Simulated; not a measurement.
Reactions of C2H7CdNO, SMILES `C[N](C)[Cd][OH]`.

Computed with an electronic-structure code on PBE0-D4/def2-TZVP structures; ΔE is electronic, products minus reactants. CCSD(T)/CBS is the MP2 limit (def2-TZVPP, def2-QZVPP) plus CCSD(T) − MP2 in def2-TZVPP, frozen cores. This one scheme is used for every species, atoms too. For atomizations the MP2-based limit and the directly extrapolated one differ by several kJ/mol either way, and by 10 to 25 for some Ge, Se and Sn compounds, so smaller differences from it don't rank the levels. Functionals use def2-TZVPP. No spin–orbit coupling; open shells (•) take unrestricted orbitals. Spin–orbit coupling would lower the free atoms: a little for C, O. Elements past krypton have def2 core potentials. For Cd, Ge outer-core shells are correlated without core-valence functions, so the limit isn't a true one: a few kJ/mol of doubt a bond, and 10 to 20 or more in all where bonds break to atoms. Scalar relativity is left out up to krypton. One conformer a species, not always the lowest.

```tsv
reaction	revPBE-D4 (kJ/mol)	CCSD(T)/CBS(def2) (kJ/mol)
`C[N](C)[Cd][OH]` → 2 C• + Cd (atom) + 7 H• + N• + O•	4012	4027
`C[N](C)[Cd][OH]` + CH₃OH → `C[O][Cd][OH]` + `CNC`	-17	-17
`C[N](C)[Cd][OH]` + `C[CH2][Ge][OH]` → `C[CH2][Cd][OH]` + `C[N](C)[Ge][OH]`	-96	-98
`C[N](C)[Cd][OH]` + H₂S → `[OH][Cd][SH]` + `CNC`	-106	-116
```

Largest T1 diagnostic: 0.017, for `C[O][Cd][OH]`.

Wall times of runs on species here (3 to 12 atoms): revPBE-D4/def2-TZVPP single point (9 runs), 0.15 to 2.3 s each; PBE0-D4/def2-TZVPP single point (9 runs), 0.25 to 3.2 s each; CCSD(T)/def2-TZVPP single point (9 runs), 0.3 s to 10 min each; PBE0-D4/def2-TZVP vibrational analysis (9 runs), 2.9 s to 3 min each. They ran on 2 to 4 threads of Arm Neoverse V2 or Intel Xeon 6975P-C (where recorded). Some hosts were shared, and the program was a development build.
